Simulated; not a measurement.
A set of 12 reactions (bond dissociation), with CCSD(T)/CBS values in kJ/mol:

| reaction | ΔE |
| --- | --- |
| `N[SiH](O)[SiH2]O` → `O[SiH2]`• + `N[SiH]O`• | 342.0 |
| `CC(C)[O][Mg][Cl]` → `[Mg][Cl]`• + `CC(C)[O]`• | 437.3 |
| `OC(F)OCF` → `F[CH]OCF`• + `[OH]`• | 472.4 |
| `COCC(F)(F)F` → `[CH2]C(F)(F)F`• + `C[O]`• | 386.3 |
| `CO[SiH](F)Cl` → H• + `CO[Si](F)Cl`• | 430.8 |
| `C[SiH](C)[SeH]` → `[SeH]`• + `C[SiH]C`• | 370.2 |
| `C[SiH2][Se][SiH3]` → `[CH3]`• + `[SiH2][Se][SiH3]`• | 388.4 |
| `CO[SiH](C)N` → `C[O]`• + `C[SiH]N`• | 518.3 |
| `C[O][In]([SH])[Cl]` → `[SH][In][Cl]`• + `C[O]`• | 322.7 |
| `C[SiH](C)[SeH]` → `[CH3]`• + `C[SiH][SeH]`• | 392.3 |
| `CO[SiH](F)Cl` → Cl• + `CO[SiH]F`• | 507.7 |
| `COCCOC(C)=O` → `[CH2]OC(C)=O`• + `[CH2]OC`• | 380.6 |

Calculated with an electronic-structure code (gas phase, PBE0-D4/def2-TZVP geometries, no zero-point term in ΔE). CCSD(T)/CBS is the MP2 limit (def2-TZVPP, def2-QZVPP) plus CCSD(T) − MP2 in def2-TZVPP, frozen cores. This one scheme is used for every species, atoms too. DFT in def2-TZVPP. HSE06 is defined as in plane-wave codes. Open shells (•) are unrestricted, without spin–orbit coupling. Spin–orbit coupling would lower the free atoms: a little for Cl. Elements past krypton have def2 core potentials. Bonds to In, Mg, Se are less sure, by a few kJ/mol each and by 10 to 20 or more in all where they break to atoms, as the def2 sets lack core-valence functions. Scalar relativity is left out up to krypton. Each species was taken in one conformer, which may not be the lowest.

Give the mean, mean absolute and largest difference (level minus CCSD(T)/CBS, kJ/mol) for: B97M-V, HSE06-D4, BHLYP-D4, revPBE, BLYP, PBE0, r2SCAN0, BHLYP, CAM-B3LYP, CCSD(T)/def2-SVP, SCS-MP2/def2-TZVPP, CCSD/def2-TZVPP, HF/def2-QZVPP, MP2/def2-QZVPP. (Estimate.)

The calculation gave: 
```csv
level,mean,mean absolute,largest
B97M-V,-19.5,19.7,-47.2
HSE06-D4,-26.7,26.7,-59.3
BHLYP-D4,-33.9,33.9,-60.2
revPBE,-58.0,58.0,-83.5
BLYP,-55.4,55.4,-76.8
PBE0,-33.1,33.1,-64.2
r2SCAN0,-39.9,39.9,-63.4
BHLYP,-43.0,43.0,-69.7
CAM-B3LYP,-29.4,29.4,-46.0
CCSD(T)/def2-SVP,-24.7,24.7,-42.8
SCS-MP2/def2-TZVPP,0.5,7.3,11.8
CCSD/def2-TZVPP,-22.4,22.4,-41.6
HF/def2-QZVPP,-130.5,130.5,-167.9
MP2/def2-QZVPP,15.3,18.5,31.8
```

The largest T1 diagnostic in the set is 0.019, for `C[O]`• (customary mark 0.045).

CCSD(T)/CBS is a level of theory with its own doubt, and the functionals carry their triple-zeta basis error, so these figures describe this set and don't rank the functionals.

Wall times of runs on species here (2 to 18 atoms): HSE06-D4/def2-TZVPP single point (7 runs), 0.45 to 5 s each on 2 to 4 threads; CCSD(T)/def2-SVP single point (29 runs), 0.4 to 19 s each on 2 to 4 threads, plus one NVIDIA H100 GPU for one of the runs; MP2/def2-QZVPP single point (22 runs), 7 to 40 s each on 2 to 4 threads, plus one NVIDIA H100 GPU for one of the runs; CCSD(T)/def2-TZVPP single point (29 runs), 1.1 s to 20 min each on 2 to 4 threads, plus one NVIDIA H100 GPU for 3 of the runs. They ran on various AMD EPYC, Arm Neoverse and Intel Xeon processors (where recorded). Some hosts and some GPUs were shared, and the program was a development build.
